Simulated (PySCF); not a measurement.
A PySCF script (with the pyscf-properties extension) for the NMR shieldings of `C#[C][Ga@@H-]([NH3+])[C](C)(C)C`, C₆H₁₄GaN, on a GFN2-xTB geometry:

```python
import basis_set_exchange as bse
import numpy as np
from pyscf import gto, dft
from pyscf.prop import nmr

atoms = """
C     3.640044    0.567734    0.564428
C     2.621185    0.236671    0.004514
Ga    0.905655   -0.134799   -0.889192
N     1.028890   -2.314969   -0.578396
C    -0.833903    0.492185    0.013857
C    -2.053475   -0.139360   -0.662186
C    -0.915798    2.016073   -0.145363
C    -0.836598    0.155967    1.506246
H     4.539183    0.838719    1.047819
H     0.994135   -0.214224   -2.455357
H     1.925574   -2.591519   -0.975125
H     1.046445   -2.541441    0.414049
H     0.298727   -2.863960   -1.026518
H    -2.071021   -1.219702   -0.499921
H    -2.983358    0.277825   -0.269011
H    -2.022825    0.044441   -1.738550
H    -0.046685    2.491018    0.317750
H    -1.818793    2.417518    0.322273
H    -0.925768    2.286364   -1.204985
H    -1.702164    0.594148    2.007839
H     0.067382    0.545793    1.978910
H    -0.867243   -0.925096    1.661949
"""
names = dict.fromkeys(["C", "Ga", "N", "H"], "pcSseg-1")
basis = {el: gto.basis.parse(bse.get_basis(n, elements=[el], fmt="nwchem")) for el, n in names.items()}
mol = gto.M(atom=atoms, basis=basis, charge=0, verbose=0)
mf = dft.RKS(mol, xc="PBE0")
mf.grids.level = 2
mf.grids.alignment = dft.numint.BLKSIZE   # the property module wants whole blocks of grid points
mf.conv_tol = 1e-9
mf.kernel()

calc = nmr.RKS(mf)   # GIAO
C = mf.mo_coeff
Co = C[:, mf.mo_occ > 0]
resp = mf.gen_response(singlet=True, hermi=2)
def vind(x):   # induced exchange potential for any number of trial vectors
    d = np.einsum("pi,xij,qj->xpq", C, 2 * x.reshape(-1, C.shape[1], Co.shape[1]), Co, optimize=True)
    return np.einsum("xpq,pi,qj->xij", resp(d - d.transpose(0, 2, 1)), C, Co, optimize=True).ravel()
mo1, _ = nmr.rhf.solve_mo1(calc, with_cphf=vind)
sigma = calc.kernel(mo1)
for i, s in enumerate(sigma):   # ppm
    print("%2d %-2s %9.2f" % (i, mol.atom_pure_symbol(i), np.trace(s) / 3))
```

Problem. Give the expected output.

Solution. 
```
 0 C      84.71
 1 C      86.51
 2 Ga   1500.96
 3 N     239.24
 4 C     159.92
 5 C     154.55
 6 C     156.93
 7 C     155.34
 8 H      30.07
 9 H      27.17
10 H      29.70
11 H      29.75
12 H      29.95
13 H      30.73
14 H      30.79
15 H      30.08
16 H      30.12
17 H      30.98
18 H      30.31
19 H      30.83
20 H      29.81
21 H      30.77
```

These numbers come from an equivalent density-fitted implementation of the same equations, which agrees with the script to about 0.01 ppm for H and up to a few tenths of a ppm for heavy atoms, so last digits may differ.

Relativistic effects, spin–orbit coupling among them, are left out; they matter for Ga and for the light atoms bonded to it.

Size and cost of the density-fitted run: 230 basis functions, 110 s wall time on 1 thread of an Arm Neoverse N1, shared host; peak memory 1 GiB.
